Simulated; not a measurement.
Es IV, configuration [Rn] 5f9.75 7s0.25 (fractional occupations, a model configuration). Calculated with a radial shooting solver on a logarithmic mesh with Libxc functionals: scalar-relativistic Kohn-Sham, r2SCAN, spin-unpolarised, spherical densities, finite nucleus; meta-GGA in the generalised Kohn-Sham scheme; Fermi nuclear charge, rms radius 5.85 fm (estimated from 0.836 A^(1/3) + 0.57 fm).

Normalised radial functions P(r) = r R(r), r in bohr:

r	6s	6d
0.0005948	0.0641	0.0000
0.0008192	0.0780	0.0000
0.001128	0.0936	0.0000
0.001554	0.1104	0.0000
0.002122	0.1268	0.0001
0.002923	0.1409	0.0002
0.004025	0.1484	0.0005
0.005543	0.1430	0.0011
0.007634	0.1167	0.0024
0.01051	0.0620	0.0053
0.01448	-0.0234	0.0115
0.01994	-0.1261	0.0239
0.02724	-0.2053	0.0459
0.03751	-0.2012	0.0818
0.05165	-0.0577	0.1276
0.07113	0.1803	0.1617
0.09796	0.3050	0.1393
0.1349	0.0890	0.0202
0.1858	-0.3248	-0.1547
0.2558	-0.3489	-0.2216
0.3495	0.2146	-0.0459
0.4813	0.6065	0.2562
0.6629	0.0571	0.3269
0.9128	-0.8338	0.0047
1.257	-1.0571	-0.4614
1.731	-0.6423	-0.7305
2.384	-0.2102	-0.6770
3.283	-0.0333	-0.4223
4.485	-0.0023	-0.1700
6.177	0.0000	-0.0359
8.506	0.0000	-0.0033
11.71	0.0000	-0.0001

6s: eigenvalue -89.728 eV, 5 radial nodes at r = 0.0134, 0.0561, 0.145, 0.316, 0.676 bohr, <r> = 1.26 bohr, 90 % of the charge inside 1.79 bohr. 6d (empty): eigenvalue -23.744 eV, 3 radial nodes at r = 0.140, 0.367, 0.916 bohr, <r> = 2.28 bohr, 90 % of the charge inside 3.40 bohr.

The run behind this needed 0.25 s of wall time on one thread (processor not recorded).
